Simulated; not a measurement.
Values are calculated unless marked as measured or tabulated.
The radon ion Rn70+, 16 electrons, occupied as [Ne] 3s2 3p3 4s1 (not the ground configuration).

Code: a radial shooting solver on a logarithmic mesh with Libxc functionals. Model: scalar-relativistic Kohn-Sham, PBE, spin-polarised, spherical densities, finite nucleus; open shells are filled with parallel spins first (spin-orbit coupling, left out, can overturn this in heavy ions); Fermi nuclear charge, rms radius 5.6915 fm.

Energy parts (eV):
total: -474384.49
kinetic: 564165.92
electron-nucleus: -1074134.11
Hartree: 41003.99
exchange-correlation: -5420.29

Orbitals (lengths in bohr, moments of r in powers of bohr; r(90%) holds 90 % of the orbital's charge):
| orbital | occ. | eigenvalue (eV) | <r> | r(90%) | <r^2> |
|---|---|---|---|---|---|
| 1s up | 1 | -104746.0 | 0.01504 | 0.0277 | 0.0003151 |
| 1s down | 1 | -104730.1 | 0.01504 | 0.0277 | 0.0003150 |
| 2s up | 1 | -23904.64 | 0.06265 | 0.0974 | 0.004654 |
| 2s down | 1 | -23893.18 | 0.06263 | 0.0973 | 0.004650 |
| 2p up | 3 | -21216.02 | 0.05726 | 0.0933 | 0.004003 |
| 2p down | 3 | -21200.50 | 0.05725 | 0.0933 | 0.004000 |
| 3s up | 1 | -9557.306 | 0.1523 | 0.222 | 0.02647 |
| 3s down | 1 | -9509.475 | 0.1524 | 0.222 | 0.02650 |
| 3p up | 3 | -8776.565 | 0.1520 | 0.225 | 0.02672 |
| 3p down | 0 | -8729.110 | 0.1521 | 0.226 | 0.02676 |
| 4s up | 1 | -5050.180 | 0.2855 | 0.403 | 0.09184 |
| 4s down | 0 | -5021.991 | 0.2857 | 0.403 | 0.09198 |

The highest occupied level is 4s up at -5050.2 eV. The configuration is held as typed, so some empty levels lie below it. Spin moment in Bohr magnetons: 4. The density falls to 0.001 e/bohr^3 at r = 0.67 bohr. The spin density at the nucleus is 26413 e/bohr^3 (1s -273, 2s 54, 3s 82, 4s 26549). Summed over all electrons, <r^2> = 0.2589 bohr^2, which gives a Langevin (diamagnetic) susceptibility term of -0.205 x 10^-6 cm^3/mol. The electron density at the nucleus is 4.114e+06 e/bohr^3 (large components only).

Cost: the calculation behind this took 0.18 s of wall time on one thread (processor not recorded).
